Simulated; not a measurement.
Calculated with an electronic-structure code (gas phase, PBE0-D4/def2-TZVP geometries, no zero-point term in ΔE). CCSD(T)/CBS is the MP2 limit (def2-TZVPP, def2-QZVPP) plus CCSD(T) − MP2 in def2-TZVPP, frozen cores. This one scheme is used for every species. Functionals use def2-TZVPP. Each species was taken in one conformer, which may not be the lowest.

Reaction (ligand exchange at the Al–C bond): `F[SiH2][CH2][AlH2]` + `BN` → `B[NH][AlH2]` + `C[SiH2]F`

`F[SiH2][CH2][AlH2]`:

Cartesian coordinates in Å:
```
F 2.697 -0.282 -0.697
Si 1.121 -0.072 -0.912
C 0.221 -0.076 0.695
Al -1.716 0.164 0.618
H 0.953 1.225 -1.616
H 0.656 -1.178 -1.788
H 0.423 -1.033 1.190
H 0.636 0.731 1.312
H -2.661 -1.105 0.523
H -2.329 1.626 0.673
```

`BN`:

```xyz
6

B    -0.575   -0.254    0.267
N     0.591    0.261   -0.274
H    -0.974   -1.315   -0.119
H    -1.153    0.375    1.105
H     0.984    1.145    0.002
H     1.128   -0.213   -0.981
```

`B[NH][AlH2]`:

Cartesian coordinates in Å:
```
B -0.289 -1.034 0.906
N 0.041 0.280 0.541
Al 0.256 0.844 -1.157
H -0.417 -1.340 2.059
H -0.443 -1.850 0.037
H 0.160 0.933 1.305
H 0.060 -0.200 -2.322
H 0.632 2.367 -1.370
```

`C[SiH2]F`:

```xyz
8

C     0.435    0.660   -0.588
Si   -0.414   -0.587    0.490
F     0.431   -0.786    1.839
H     1.441    0.328   -0.852
H    -0.130    0.802   -1.513
H     0.511    1.626   -0.085
H    -1.772   -0.132    0.883
H    -0.502   -1.911   -0.175
```

Problem. Is it downhill or uphill in electronic energy at CCSD(T)/CBS, and by how much? (An estimate is asked.)

Solution. The calculation gave: Downhill: ΔE = -68.8 kJ/mol.

Problem. What do these levels give: BLYP-D4, BHLYP-D4, B2PLYP, PBE-QIDH, BLYP, r2SCAN? (Best estimate.)

Solution. Computed: BLYP-D4 -68.6, BHLYP-D4 -72.2, B2PLYP -72.0, PBE-QIDH -66.9, BLYP -69.8, r2SCAN -67.0 kJ/mol.

Problem. What do rigid-rotor, harmonic-oscillator terms from PBE0-D4/def2-TZVP frequencies (298.15 K, 1 bar) make of the CCSD(T)/CBS value? (Estimate.)

Solution. The calculation gave: ΔZPE = +0.3 kJ/mol, ΔH = -69.7 kJ/mol, ΔS = -3 J/(mol·K), ΔG = -69.0 kJ/mol.

Largest T1 diagnostic among the species: 0.012.

Leaving LDA and LC-ωPBE aside and taking each functional with its dispersion term where it has one, the values, not all of them listed here, spread over 12.5 kJ/mol, from BHLYP-D4 to PBE-D4. From BLYP to BHLYP (50 % exact exchange), in def2-TZVPP and without D4, ΔE moves by −4.5 kJ/mol.

Wall-clock times of runs on species here (6 to 10 atoms): BLYP-D4/def2-TZVPP single point (4 runs), 0.6 to 3.2 s each on 2 threads; PBE0-D4/def2-TZVPP single point (4 runs), 0.65 to 4.3 s each on 2 threads; LC-wPBE/def2-TZVPP single point (2 runs), 1.6 to 3.9 s each on 2 threads; CCSD(T)/def2-TZVPP single point (4 runs), 1.9 s to 1.9 min each on 2 threads, plus one NVIDIA H100 GPU for one of the runs; MP2/def2-QZVPP single point (3 runs), 8.5 to 28 s each on 2 threads; PBE0-D4/def2-TZVP vibrational analysis (4 runs), 9 s to 2.9 min each on 2 threads. They ran on various AMD EPYC and Arm Neoverse processors (where recorded). Some hosts and some GPUs were shared with other jobs. The program was a development build.
